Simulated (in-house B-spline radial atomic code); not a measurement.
Radial electron density of Po⁸⁺, [Xe] 4f13 5d8 8s1. Method: Dirac-Hartree-Fock, average of configuration, Fermi nucleus of rms radius 5.5628 fm. Calculated with an all-electron radial atomic-structure program (B-spline basis).

Columns: r (bohr), 4πr²n(r) (electrons per bohr), bar.

```
0.000382    3.397 #
0.000484    4.893 #
0.000612    6.976 ##
0.000776    9.915 ###
0.000982    13.93 ####
 0.00124    19.32 #####
 0.00158     26.8 ########
   0.002    36.28 ##########
 0.00253    48.14 ##############
  0.0032    62.37 ##################
 0.00405    78.49 ######################
 0.00513    95.24 ###########################
  0.0065    110.4 ###############################
 0.00823      121 ##################################
  0.0104    124.7 ###################################
  0.0132      121 ##################################
  0.0167    113.5 ################################
  0.0212      110 ###############################
  0.0268    118.3 #################################
   0.034    138.5 #######################################
   0.043    156.5 ############################################
  0.0545    155.3 ############################################
   0.069    136.3 ######################################
  0.0874    126.4 ####################################
   0.111    141.5 ########################################
    0.14    149.7 ##########################################
   0.177    120.5 ##################################
   0.225    87.64 #########################
   0.285     93.8 ##########################
    0.36    100.4 ############################
   0.456    71.78 ####################
   0.578    39.66 ###########
   0.732    29.07 ########
   0.927    23.72 #######
    1.17     13.7 ####
    1.49     4.66 #
    1.88   0.9328 
    2.38   0.2644 
    3.02  0.04967 
    3.82    0.128 
    4.84   0.3878 
    6.13   0.1499 
    7.77  0.01158 
    9.84 0.0001588 
    12.5 2.773e-07 
    15.8 4.138e-11
```

On this grid the curve has 5 maxima, near 0.0104, 0.043, 0.14, 0.36, 4.84 bohr.

The 5d3/2 radial function P(r) = rR(r), positive near the nucleus, with its small component Q(r) (sign convention: Q ≈ (P' + κP/r)/2c):

```csv
r (bohr),P,Q
0.00513,0.001629,0.003596
0.00823,0.005109,0.007974
0.0132,0.01588,0.01661
0.0212,0.04719,0.03132
0.034,0.1255,0.0499
0.0545,0.2738,0.05962
0.0874,0.4149,0.03873
0.14,0.2505,-0.01055
0.225,-0.3637,-0.03321
0.36,-0.542,-0.001413
0.578,0.4312,0.02144
0.927,1.146,0.009214
1.49,0.6349,-0.0008191
2.38,0.09577,-0.0005536
3.82,0.002055,-1.732e-05
```

Timing: the run behind this took 2.2 s of wall time on one thread (processor not recorded).
